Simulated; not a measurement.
Consider the substitution at a C–S bond: `CSC(C)C` + `[OH][Sn]([F])([F])[F]` → `C[O][Sn]([F])([F])[F]` + `CC(C)S`.

Isolated molecules relaxed with PBE0-D4/def2-TZVP; ΔE leaves out vibrations. CCSD(T)/CBS adds triple-zeta CCSD(T) − MP2 to the extrapolated MP2 energy (def2 sets, frozen cores). DFT in def2-TZVPP. def2 core potentials past Kr. For Sn outer-core shells are correlated without core-valence functions, which leaves a few kJ/mol of doubt a bond. One conformer a species, not always the lowest.

CCSD(T)/CBS gives +51.6 kJ/mol.

Question: Another level gave +49.1 kJ/mol. Which?
A. SCS-MP2/def2-TZVPP
B. MP2/def2-TZVPP
C. CAM-B3LYP-D4/def2-TZVPP
D. BLYP/def2-TZVPP

Answer: A. SCS-MP2/def2-TZVPP 49.1, CAM-B3LYP-D4 44.8, BLYP 38.9, MP2/def2-TZVPP 55.8 kJ/mol.

Largest T1 diagnostic among the species: 0.015.

In def2-TZVPP, CCSD(T) changes the Hartree–Fock value by +12.4 kJ/mol (the triples alone add +1.8 kJ/mol) and MP2 changes it by +20.0 kJ/mol. The D4 term adds +4.0 kJ/mol with B3LYP and +2.3 kJ/mol with PBE0; it sums over pairs of atoms, weighted by their polarisabilities, and B3LYP, whose exchange is more repulsive, gets the larger term. Leaving LDA and LC-ωPBE aside and taking each functional with its dispersion term where it has one, the values, not all of them listed here, spread over 8.7 kJ/mol, from BLYP-D4 to PBE-QIDH. LDA lies +4.5 kJ/mol from PBE without D4.

B3LYP here is the variant with VWN-RPA as its local correlation; programs differ in this.

CCSD(T)/CBS has its own doubt, a few kJ/mol and more with outer-core shells, so smaller differences from it don't rank the levels.

Wall-clock times of runs on species here (6 to 15 atoms): BLYP-D4/def2-TZVPP single point (4 runs), 1.2 to 2.9 s each; LC-wPBE/def2-TZVPP single point (2 runs), 1.6 to 3.6 s each; PBE0-D4/def2-TZVP relaxation (4 runs), 10 to 41 s each; CCSD(T)/def2-TZVPP single point (4 runs), 59 s to 17 min each. They ran on 4 threads of Arm Neoverse V1 (where recorded). Some hosts were shared, and the program was a development build.
